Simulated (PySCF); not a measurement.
Isomers of C9H16, one GFN2-xTB conformer each. Single-point energies are computed at PBE0/pcSseg-1 (PySCF, gas phase, no added dispersion term), electronic only.

```tsv
SMILES	GFN2-xTB relative energy (kcal/mol)
C[C@@H]1CC[C@H]2CCC[C@H]21	0.0
C1C[C@H]2CCC[C@@H](C1)C2	2.5
CCCC=C1CCCC1	26.4
CC[C@@H]1CCC12CCC2	32.4
```

Conformers: `[CH3:1][C@@H:2]1[CH2:3][CH2:4][C@H:5]2[CH2:6][CH2:7][CH2:8][C@@H:9]12` with C1–C2–C3–C4 -164°, C2–C3–C4–C5 40°, C3–C4–C5–C6 -140°, C4–C5–C6–C7 92°; `[CH3:1][CH2:2][CH2:3][CH:4]=[C:5]1[CH2:6][CH2:7][CH2:8][CH2:9]1` with C1–C2–C3–C4 178°, C2–C3–C4–C5 113°, C4–C5–C6–C7 -165°, C5–C6–C7–C8 -33°, C6–C7–C8–C9 40°, C7–C8–C9–C5 -31°; `[CH3:1][CH2:2][C@@H:3]1[CH2:4][CH2:5][C:6]12[CH2:7][CH2:8][CH2:9]2` with C1–C2–C3–C4 -71°.

Question: What does PBE0/pcSseg-1 give for the same structures?

Answer: 
```tsv
SMILES	PBE0/pcSseg-1 E (Eh)	PBE0/pcSseg-1 (kcal/mol)	GFN2-xTB (kcal/mol)	point group
C[C@@H]1CC[C@H]2CCC[C@H]21	-352.12997	0.0	0.0	C1
C1C[C@H]2CCC[C@@H](C1)C2	-352.12868	0.8	2.5	Cs
CCCC=C1CCCC1	-352.10136	18.0	26.4	C1
CC[C@@H]1CCC12CCC2	-352.06658	39.8	32.4	C1
```

Both levels put the same isomer lowest; measured from each level's own lowest isomer, the values differ by up to 8.4 kcal/mol (CCCC=C1CCCC1: 26.4 against 18.0). As drawn, the highest has a four-membered ring and a quaternary carbon, which the lowest lacks. Neighbours under 2.5 kcal/mol apart (C[C@@H]1CC[C@H]2CCC[C@H]21 and C1C[C@H]2CCC[C@@H](C1)C2) can change places with a better method, another conformer or zero-point energy.

Question: Which frontier levels, dipoles and rotational constants go with these structures?

Answer: 
| SMILES | HOMO (eV, PBE0/pcSseg-1) | LUMO (eV) | dipole (D) | A, B, C (MHz) |
| --- | --- | --- | --- | --- |
| C[C@@H]1CC[C@H]2CCC[C@H]21 | -8.43 | 1.41 | 0.03 | 2561, 1512, 1102 |
| C1C[C@H]2CCC[C@@H](C1)C2 | -7.83 | 1.25 | 0.10 | 2249, 1820, 1443 |
| CCCC=C1CCCC1 | -6.50 | 0.57 | 0.28 | 4371, 682.9, 629.0 |
| CC[C@@H]1CCC12CCC2 | -7.53 | 1.47 | 0.12 | 2739, 1145, 961.0 |

Time and hardware: 4 timed runs behind this (PBE0/pcSseg-1 NMR shielding; inputs of 25 atoms) took 43 to 90 s of wall time each, on one thread (processor not recorded).
